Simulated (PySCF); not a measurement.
# Electric field gradients of SMILES CC#[N]->[Au][O]C, C3H6AuNO

Bonds: Au1-N2 1.961 Å, Au1-O8 1.944 Å, N2-C3 1.154 Å, C3-C4 1.447 Å, O8-C9 1.386 Å. C4 carries H5, H6, H7; C9 carries H10, H11, H12.

[PySCF 2.14 with density-fitted X2C routines: field gradients with picture change; PBE0/pcSseg-1 (x2c-TZVPall-2c with s functions decontracted on Au), spin–orbit X2C-1e with SNSO screening, no solvent, Gaussian nuclear model, structure from PBE0-D3(BJ)/def2-SVP]

Quadrupole moments (barn): 197Au 0.547, 17O -0.02558, 14N 0.02044. Density functionals give field gradients at transition metals only roughly, most of all for d10 centres.

(1) Give Vzz, the asymmetry η and eQq/h.

(2) Where would the pure NQR of 197Au at Au1 lie?

(3) What do the heavy atoms' gradients become without picture change?

## Answers

(1) 
```json
{"nucleus": "197Au", "atoms": "Au1", "Vzz (au)": "-5.300", "η": "0.24", "eQq/h (MHz)": "-681.1"}
{"nucleus": "17O", "atoms": "O8", "Vzz (au)": "1.775", "η": "0.78", "eQq/h (MHz)": "-10.67"}
{"nucleus": "14N", "atoms": "N2", "Vzz (au)": "-0.443", "η": "0.01", "eQq/h (MHz)": "-2.13"}
```

(2) I = 3/2: ν = ½|eQq/h|(1 + η²/3)^½ = 344 MHz, an estimate for the free molecule; solids mostly lie some per cent lower.

(3) 
```
atoms  with picture change  without
  Au1               -5.300   -8.601
```

Vzz in au. Without picture change the untransformed operator acts on decoupled orbitals, whose amplitude near the nucleus is too large.

A run of the PySCF calculation behind this (12 atoms in its input) took 5.6 min (wall time) on one thread of Arm Neoverse V2, with a peak memory of 1.7 GiB. The host was shared with other jobs.
